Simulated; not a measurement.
## Nudged elastic band run: CH10B2Si2

Input file:

```yaml
crystal:
  periodic: [false, false, false]
  atoms:
    - { symbol: B, position_ang: [-1.033953, 1.070855, 0.621267] }
    - { symbol: Si, position_ang: [-0.27745, -0.756494, 1.064448] }
    - { symbol: C, position_ang: [1.603404, -0.675218, 0.494436] }
    - { symbol: B, position_ang: [1.162769, -0.718735, -0.95826] }
    - { symbol: Si, position_ang: [-0.364742, 0.553537, -1.439554] }
    - { symbol: H, position_ang: [-0.28443, 1.938184, 1.046593] }
    - { symbol: H, position_ang: [-2.173591, 1.073132, 1.071144] }
    - { symbol: H, position_ang: [-0.98108, -1.920155, 0.403294] }
    - { symbol: H, position_ang: [-0.284869, -1.041463, 2.547087] }
    - { symbol: H, position_ang: [1.79561, 0.323838, 0.940437] }
    - { symbol: H, position_ang: [2.287462, -1.447152, 0.891223] }
    - { symbol: H, position_ang: [1.451322, -1.607896, -1.738773] }
    - { symbol: H, position_ang: [0.021382, 1.776229, -2.23591] }
    - { symbol: H, position_ang: [-1.488746, -0.133223, -2.16784] }
    - { symbol: H, position_ang: [-1.454889, 1.513762, -0.510092] }
basis:
  gaussian: { orbitals: def2-SVP }
hamiltonian:
  xc: pbe
  dispersion: d4
neb:
  order_check: false
  images: 5
  f_tol: 0.03
  max_iterations: 60
  final_atoms:
    - { symbol: B, position_ang: [-1.20325562, 0.16604918, 0.25182636] }
    - { symbol: Si, position_ang: [0.04153443, -0.9474615, 1.48546393] }
    - { symbol: C, position_ang: [1.52820561, -0.48723379, 0.41575475] }
    - { symbol: B, position_ang: [0.35462236, -0.41851997, -0.67668978] }
    - { symbol: Si, position_ang: [-0.62566286, 1.3238206, -1.25409069] }
    - { symbol: H, position_ang: [-1.13655502, 1.11338312, 1.04364021] }
    - { symbol: H, position_ang: [-2.31118966, -0.27415982, 0.0083979] }
    - { symbol: H, position_ang: [-0.28247504, -2.41404421, 1.44951848] }
    - { symbol: H, position_ang: [-0.00514232, -0.4547384, 2.90672301] }
    - { symbol: H, position_ang: [1.91141463, 0.5014141, 0.74103216] }
    - { symbol: H, position_ang: [2.36052684, -1.19130984, 0.24213552] }
    - { symbol: H, position_ang: [0.06208128, -1.39582626, -1.34227142] }
    - { symbol: H, position_ang: [0.68413437, 0.47119182, -1.73924666] }
    - { symbol: H, position_ang: [-1.43624652, 1.31595789, -2.51217017] }
    - { symbol: H, position_ang: [0.03620651, 2.64067807, -0.9905236] }
  initial_path:
    images:
      - { positions_ang: [[-1.033953, 1.070855, 0.621267], [-0.27745, -0.756494, 1.064448], [1.603404, -0.675218, 0.494436], [1.162769, -0.718735, -0.95826], [-0.364742, 0.553537, -1.439554], [-0.28443, 1.938184, 1.046593], [-2.173591, 1.073132, 1.071144], [-0.98108, -1.920155, 0.403294], [-0.284869, -1.041463, 2.547087], [1.79561, 0.323838, 0.940437], [2.287462, -1.447152, 0.891223], [1.451322, -1.607896, -1.738773], [0.021382, 1.776229, -2.23591], [-1.488746, -0.133223, -2.16784], [-1.454889, 1.513762, -0.510092]] }
      - { positions_ang: [[-1.17011872, 0.8728942, 0.98359438], [-0.2080962, -0.77001068, 1.24965239], [1.43115876, -0.57590428, 0.40388126], [0.92738014, -0.6459914, -1.0295988], [-0.19602586, 0.71594308, -1.73243419], [-0.59892799, 1.85201625, 1.31613555], [-2.3108156, 0.77847576, 1.23212684], [-0.85404919, -1.9849707, 0.73248385], [0.03329139, -0.95006074, 2.67769327], [1.69719668, 0.4343374, 0.76133889], [2.18035313, -1.32605004, 0.68881117], [0.95705818, -1.586697, -1.65764825], [0.46692124, 1.30838594, -2.12345727], [-1.19610886, 0.13526581, -2.61203829], [-1.18101811, 1.6915674, -0.86104082]] }
      - { positions_ang: [[-1.30628443, 0.6749334, 1.34592175], [-0.1387424, -0.78352736, 1.43485679], [1.25891352, -0.47659055, 0.31332653], [0.69199127, -0.5732478, -1.10093759], [-0.02730972, 0.87834916, -2.02531438], [-0.91342597, 1.7658485, 1.5856781], [-2.4480402, 0.48381952, 1.39310969], [-0.72701839, -2.0497864, 1.0616737], [0.35145178, -0.85865848, 2.80829954], [1.59878336, 0.54483681, 0.58224078], [2.07324427, -1.20494808, 0.48639934], [0.46279437, -1.56549801, -1.5765235], [0.91246048, 0.84054288, -2.01100454], [-0.90347172, 0.40375461, -3.05623657], [-0.90714721, 1.8693728, -1.21198963]] }
      - { positions_ang: [[-1.44245015, 0.4769726, 1.70824913], [-0.0693886, -0.79704404, 1.62006118], [1.08666828, -0.37727683, 0.22277179], [0.45660241, -0.5005042, -1.17227639], [0.14140642, 1.04075524, -2.31819457], [-1.22792396, 1.67968074, 1.85522065], [-2.58526481, 0.18916327, 1.55409253], [-0.59998758, -2.1146021, 1.39086355], [0.66961216, -0.76725622, 2.93890582], [1.50037004, 0.65533621, 0.40314267], [1.9661354, -1.08384612, 0.28398751], [-0.03146945, -1.54429901, -1.49539875], [1.35799972, 0.37269981, -1.89855181], [-0.61083458, 0.67224342, -3.50043486], [-0.63327632, 2.0471782, -1.56293845]] }
      - { positions_ang: [[-1.36271864, 0.37333146, 1.22277487], [-0.03241426, -0.84718319, 1.57519543], [1.23384739, -0.41392915, 0.28709944], [0.42260906, -0.47317612, -1.00708085], [-0.11428334, 1.13511036, -1.96349327], [-1.19746765, 1.49091487, 1.58469383], [-2.49390642, 0.03472224, 1.03886099], [-0.49415007, -2.21441614, 1.41041519], [0.444694, -0.66308361, 2.92817821], [1.63738491, 0.60402884, 0.5157725], [2.09759922, -1.11966736, 0.27003685], [-0.00028587, -1.49480809, -1.44435631], [1.13337794, 0.40553048, -1.8454501], [-0.88597189, 0.88681491, -3.17101329], [-0.41011538, 2.24501149, -1.3721335]] }
      - { positions_ang: [[-1.28298713, 0.26969032, 0.73730062], [0.00456009, -0.89732235, 1.53032968], [1.3810265, -0.45058147, 0.3514271], [0.38861571, -0.44584804, -0.84188531], [-0.3699731, 1.22946548, -1.60879198], [-1.16701133, 1.302149, 1.31416702], [-2.40254804, -0.11971879, 0.52362944], [-0.38831256, -2.31423018, 1.42996684], [0.21977584, -0.55891101, 2.91745061], [1.77439977, 0.55272147, 0.62840233], [2.22906303, -1.1554886, 0.25608618], [0.03089771, -1.44531717, -1.39331386], [0.90875616, 0.43836115, -1.79234838], [-1.1611092, 1.1013864, -2.84159173], [-0.18695443, 2.44284478, -1.18132855]] }
      - { positions_ang: [[-1.20325562, 0.16604918, 0.25182636], [0.04153443, -0.9474615, 1.48546393], [1.52820561, -0.48723379, 0.41575475], [0.35462236, -0.41851997, -0.67668978], [-0.62566286, 1.3238206, -1.25409069], [-1.13655502, 1.11338312, 1.04364021], [-2.31118966, -0.27415982, 0.0083979], [-0.28247504, -2.41404421, 1.44951848], [-0.00514232, -0.4547384, 2.90672301], [1.91141463, 0.5014141, 0.74103216], [2.36052684, -1.19130984, 0.24213552], [0.06208128, -1.39582626, -1.34227142], [0.68413437, 0.47119182, -1.73924666], [-1.43624652, 1.31595789, -2.51217017], [0.03620651, 2.64067807, -0.9905236]] }
```

Command:

```bash
$ dft run input.yaml --threads 2 --pin off --max-ram 3072MiB --backend cpu --events-out ev --progress --plain --runs-dir out
```

Output, in part (warnings, iteration lines, the closing report on the highest movable image, with atoms numbered from 0):

```
NEB end point (image 0): max|allowed force component| = 1.364e-2 eV/Å (the criterion of neb.relax_end_points is 1.000e-2)
NEB end point (image 6): max|allowed force component| = 1.188e-2 eV/Å (the criterion of neb.relax_end_points is 1.000e-2)
NEB iter   1: max|band force component| = 3.970e1 eV/Å  barrier→ = 9.7964 eV  barrier← = 10.2445 eV  Δτ_max = 0.1987 Å  (199 SCF iters)
NEB iter   2: max|band force component| = 1.260e1 eV/Å  barrier→ = 3.2722 eV  barrier← = 3.7202 eV  Δτ_max = 0.2000 Å  (157 SCF iters)
NEB iter   3: max|band force component| = 5.430e0 eV/Å  barrier→ = 1.7415 eV  barrier← = 2.1896 eV  Δτ_max = 0.2000 Å  (147 SCF iters)
NEB iter   4: max|band force component| = 2.089e0 eV/Å  barrier→ = 1.3164 eV  barrier← = 1.7645 eV  Δτ_max = 0.1999 Å  (147 SCF iters)
NEB iter   5: max|band force component| = 1.252e0 eV/Å  barrier→ = 1.1176 eV  barrier← = 1.5657 eV  Δτ_max = 0.2000 Å  (144 SCF iters)
NEB iter   6: max|band force component| = 6.070e-1 eV/Å  barrier→ = 1.0025 eV  barrier← = 1.4506 eV  Δτ_max = 0.2000 Å  (142 SCF iters)
NEB iter   7: max|band force component| = 5.755e-1 eV/Å  barrier→ = 0.9595 eV  barrier← = 1.4076 eV  Δτ_max = 0.2000 Å  (141 SCF iters)
NEB iter   8: max|band force component| = 6.912e-1 eV/Å  barrier→ = 0.9568 eV  barrier← = 1.4048 eV  Δτ_max = 0.1005 Å  (142 SCF iters)
NEB iter   9: max|band force component| = 5.056e-1 eV/Å  barrier→ = 1.0141 eV  barrier← = 1.4621 eV  Δτ_max = 0.1015 Å  (143 SCF iters)
NEB iter  10: max|band force component| = 5.841e-1 eV/Å  barrier→ = 0.9963 eV  barrier← = 1.4443 eV  Δτ_max = 0.0503 Å  (145 SCF iters)
NEB iter  11: max|band force component| = 5.077e-1 eV/Å  barrier→ = 0.9476 eV  barrier← = 1.3957 eV  Δτ_max = 0.0505 Å  (146 SCF iters)
NEB iter  12: max|band force component| = 4.240e-1 eV/Å  barrier→ = 0.9174 eV  barrier← = 1.3654 eV  CI = image 4  Δτ_max = 0.0504 Å  (145 SCF iters)
NEB iter  13: max|band force component| = 4.018e-1 eV/Å  barrier→ = 0.8630 eV  barrier← = 1.3111 eV  CI = image 4  Δτ_max = 0.1003 Å  (145 SCF iters)
NEB iter  14: max|band force component| = 3.702e-1 eV/Å  barrier→ = 0.7740 eV  barrier← = 1.2221 eV  CI = image 4  Δτ_max = 0.1003 Å  (145 SCF iters)
NEB iter  15: max|band force component| = 4.673e-1 eV/Å  barrier→ = 0.7542 eV  barrier← = 1.2023 eV  CI = image 3  Δτ_max = 0.1005 Å  (143 SCF iters)
NEB iter  16: max|band force component| = 2.589e-1 eV/Å  barrier→ = 0.7739 eV  barrier← = 1.2220 eV  CI = image 3  Δτ_max = 0.2000 Å  (144 SCF iters)
NEB iter  17: max|band force component| = 1.419e0 eV/Å  barrier→ = 0.7927 eV  barrier← = 1.2407 eV  CI = image 3  Δτ_max = 0.0995 Å  (149 SCF iters)
NEB iter  18: max|band force component| = 3.836e-1 eV/Å  barrier→ = 0.7831 eV  barrier← = 1.2312 eV  CI = image 3  Δτ_max = 0.1994 Å  (144 SCF iters)
NEB iter  19: max|band force component| = 3.511e-1 eV/Å  barrier→ = 0.7658 eV  barrier← = 1.2138 eV  CI = image 3  Δτ_max = 0.1120 Å  (145 SCF iters)
NEB iter  20: max|band force component| = 3.287e-1 eV/Å  barrier→ = 0.7496 eV  barrier← = 1.1976 eV  CI = image 3  Δτ_max = 0.1373 Å  (147 SCF iters)
NEB iter  21: max|band force component| = 3.898e-1 eV/Å  barrier→ = 0.7269 eV  barrier← = 1.1750 eV  CI = image 3  Δτ_max = 0.0693 Å  (146 SCF iters)
NEB iter  22: max|band force component| = 2.647e-1 eV/Å  barrier→ = 0.7164 eV  barrier← = 1.1645 eV  CI = image 3  Δτ_max = 0.0692 Å  (148 SCF iters)
NEB iter  23: max|band force component| = 1.056e-1 eV/Å  barrier→ = 0.6981 eV  barrier← = 1.1461 eV  CI = image 3  Δτ_max = 0.1378 Å  (147 SCF iters)
NEB iter  24: max|band force component| = 1.487e-1 eV/Å  barrier→ = 0.6517 eV  barrier← = 1.0997 eV  CI = image 3  Δτ_max = 0.0693 Å  (145 SCF iters)
NEB iter  25: max|band force component| = 1.613e-1 eV/Å  barrier→ = 0.6227 eV  barrier← = 1.0707 eV  CI = image 3  Δτ_max = 0.0692 Å  (148 SCF iters)
NEB iter  26: max|band force component| = 1.881e-1 eV/Å  barrier→ = 0.5915 eV  barrier← = 1.0396 eV  CI = image 3  Δτ_max = 0.0692 Å  (148 SCF iters)
NEB iter  27: max|band force component| = 2.388e-1 eV/Å  barrier→ = 0.5550 eV  barrier← = 1.0031 eV  CI = image 3  Δτ_max = 0.0347 Å  (145 SCF iters)
NEB iter  28: max|band force component| = 2.616e-1 eV/Å  barrier→ = 0.5371 eV  barrier← = 0.9852 eV  CI = image 3  Δτ_max = 0.0346 Å  (142 SCF iters)
NEB iter  29: max|band force component| = 2.774e-1 eV/Å  barrier→ = 0.5178 eV  barrier← = 0.9658 eV  CI = image 3  Δτ_max = 0.0693 Å  (148 SCF iters)
NEB iter  30: max|band force component| = 3.358e-1 eV/Å  barrier→ = 0.4797 eV  barrier← = 0.9278 eV  CI = image 3  Δτ_max = 0.1385 Å  (148 SCF iters)
NEB iter  31: max|band force component| = 4.273e-1 eV/Å  barrier→ = 0.3938 eV  barrier← = 0.8418 eV  CI = image 3  Δτ_max = 0.2000 Å  (144 SCF iters)
NEB iter  32: max|band force component| = 6.257e-1 eV/Å  barrier→ = 0.2673 eV  barrier← = 0.7154 eV  CI = image 3  Δτ_max = 0.1991 Å  (143 SCF iters)
NEB iter  33: max|band force component| = 8.531e-1 eV/Å  barrier→ = 0.1354 eV  barrier← = 0.5835 eV  CI = image 3  Δτ_max = 0.1982 Å  (144 SCF iters)
NEB iter  34: max|band force component| = 6.446e-1 eV/Å  barrier→ = 0.1205 eV  barrier← = 0.5685 eV  CI = image 3  Δτ_max = 0.1999 Å  (145 SCF iters)
NEB iter  35: max|band force component| = 7.620e-1 eV/Å  barrier→ = 0.0911 eV  barrier← = 0.5391 eV  CI = image 1  Δτ_max = 0.2000 Å  (144 SCF iters)
NEB iter  36: max|band force component| = 3.435e-1 eV/Å  barrier→ = 0.0948 eV  barrier← = 0.5428 eV  CI = image 1  Δτ_max = 0.2000 Å  (143 SCF iters)
NEB iter  37: max|band force component| = 3.097e-1 eV/Å  barrier→ = 0.0946 eV  barrier← = 0.5427 eV  CI = image 1  Δτ_max = 0.2000 Å  (138 SCF iters)
NEB iter  38: max|band force component| = 3.426e-1 eV/Å  barrier→ = 0.0945 eV  barrier← = 0.5426 eV  CI = image 1  Δτ_max = 0.1007 Å  (140 SCF iters)
NEB iter  39: max|band force component| = 4.689e-1 eV/Å  barrier→ = 0.0945 eV  barrier← = 0.5426 eV  CI = image 1  Δτ_max = 0.0995 Å  (140 SCF iters)
NEB iter  40: max|band force component| = 5.777e-1 eV/Å  barrier→ = 0.0945 eV  barrier← = 0.5426 eV  CI = image 1  Δτ_max = 0.1023 Å  (139 SCF iters)
NEB iter  41: max|band force component| = 7.754e-1 eV/Å  barrier→ = 0.0945 eV  barrier← = 0.5426 eV  CI = image 1  Δτ_max = 0.0501 Å  (140 SCF iters)
NEB iter  42: max|band force component| = 4.184e-1 eV/Å  barrier→ = 0.0945 eV  barrier← = 0.5426 eV  CI = image 1  Δτ_max = 0.0997 Å  (142 SCF iters)
NEB iter  43: max|band force component| = 4.154e-1 eV/Å  barrier→ = 0.0945 eV  barrier← = 0.5426 eV  CI = image 1  Δτ_max = 0.2000 Å  (135 SCF iters)
NEB iter  44: max|band force component| = 4.102e-1 eV/Å  barrier→ = 0.0945 eV  barrier← = 0.5426 eV  CI = image 1  Δτ_max = 0.2000 Å  (133 SCF iters)
NEB iter  45: max|band force component| = 4.420e-1 eV/Å  barrier→ = 0.0945 eV  barrier← = 0.5426 eV  CI = image 1  Δτ_max = 0.1005 Å  (137 SCF iters)
NEB iter  46: max|band force component| = 4.137e-1 eV/Å  barrier→ = 0.0945 eV  barrier← = 0.5426 eV  CI = image 1  Δτ_max = 0.2000 Å  (137 SCF iters)
NEB iter  47: max|band force component| = 2.358e-1 eV/Å  barrier→ = 0.0945 eV  barrier← = 0.5426 eV  CI = image 1  Δτ_max = 0.2000 Å  (132 SCF iters)
NEB iter  48: max|band force component| = 1.753e-1 eV/Å  barrier→ = 0.0945 eV  barrier← = 0.5426 eV  CI = image 1  Δτ_max = 0.1666 Å  (132 SCF iters)
NEB iter  49: max|band force component| = 1.629e-1 eV/Å  barrier→ = 0.0945 eV  barrier← = 0.5426 eV  CI = image 1  Δτ_max = 0.0333 Å  (132 SCF iters)
NEB iter  50: max|band force component| = 6.853e-2 eV/Å  barrier→ = 0.0945 eV  barrier← = 0.5426 eV  CI = image 1  Δτ_max = 0.0309 Å  (134 SCF iters)
NEB iter  51: max|band force component| = 4.284e-2 eV/Å  barrier→ = 0.0945 eV  barrier← = 0.5426 eV  CI = image 1  Δτ_max = 0.1127 Å  (126 SCF iters)
NEB iter  52: max|band force component| = 4.980e-2 eV/Å  barrier→ = 0.0945 eV  barrier← = 0.5426 eV  CI = image 1  Δτ_max = 0.0565 Å  (123 SCF iters)
NEB iter  53: max|band force component| = 1.766e-2 eV/Å  barrier→ = 0.0945 eV  barrier← = 0.5426 eV  CI = image 1  Δτ_max = 0.0000 Å  (264 SCF iters)
Total energy: -18287.55881041 eV, -672.0553905301 hartree
Atom 0 at    -1.261899     0.829825     0.570581 Å, force     0.000017     0.000011     0.000007 eV/Å
Atom 1 at    -0.116446    -0.689091     1.293739 Å, force    -0.000010    -0.000022    -0.000005 eV/Å
Atom 2 at     1.602946    -0.725030     0.311725 Å, force     0.000017     0.000027     0.000028 eV/Å
Atom 3 at     0.891034    -0.860352    -1.023304 Å, force    -0.000084    -0.000028     0.000040 eV/Å
Atom 4 at    -0.299154     0.707563    -1.506627 Å, force    -0.000003     0.000043    -0.000007 eV/Å
Atom 5 at    -1.297731     1.763385     1.367760 Å, force     0.000002    -0.000010     0.000009 eV/Å
Atom 6 at    -2.373706     0.530951     0.169691 Å, force     0.000010    -0.000005     0.000004 eV/Å
Atom 7 at    -0.786562    -2.032931     1.161938 Å, force     0.000009    -0.000004    -0.000002 eV/Å
Atom 8 at     0.309892    -0.560533     2.735416 Å, force     0.000007     0.000005    -0.000000 eV/Å
Atom 9 at     1.963299     0.280807     0.616291 Å, force     0.000001    -0.000005    -0.000008 eV/Å
Atom 10 at     2.276996    -1.528747     0.661420 Å, force    -0.000001    -0.000010    -0.000002 eV/Å
Atom 11 at     0.838652    -1.903207    -1.648605 Å, force     0.000026     0.000005    -0.000015 eV/Å
Atom 12 at     0.473880     1.886468    -2.059929 Å, force    -0.000005     0.000005    -0.000013 eV/Å
Atom 13 at    -1.509155     0.531606    -2.372898 Å, force     0.000017    -0.000009    -0.000015 eV/Å
Atom 14 at    -0.733846     1.718486    -0.247697 Å, force    -0.000003    -0.000002    -0.000020 eV/Å
Dipole moment:     0.284281     0.082663    -0.160174 e Å
```

The run converged. The profile has 2 maxima (images 1, 4) with wells between them (image 3): this band takes more than one step, which may be the mechanism or a detour left from its start path. A vibrational analysis at the climbing image gives one clearly imaginary mode, 107i cm⁻¹: a first-order saddle point. The orbitals stay closed-shell, which can raise the energy where a bond breaks towards radicals; this wasn't checked here.

Final band (atoms are numbered from 1 in the order of the input):

```csv
image,path coordinate (Å),energy (eV),B1–H15 (Å),B1–B4 (Å)
0,0.00,0.000,1.29,3.24
1,2.43,0.095,1.32,3.17
2,4.61,-0.038,1.32,2.76
3,6.78,-0.306,2.63,1.76
4,8.95,-0.268,2.87,1.78
5,11.12,-0.312,2.72,1.75
6,13.30,-0.448,3.03,1.91
```

Time of the run: 7 min on 2 threads of Intel(R) Xeon(R) 6975P-C (Granite Rapids) (shared host), peak memory 0.19 GiB.
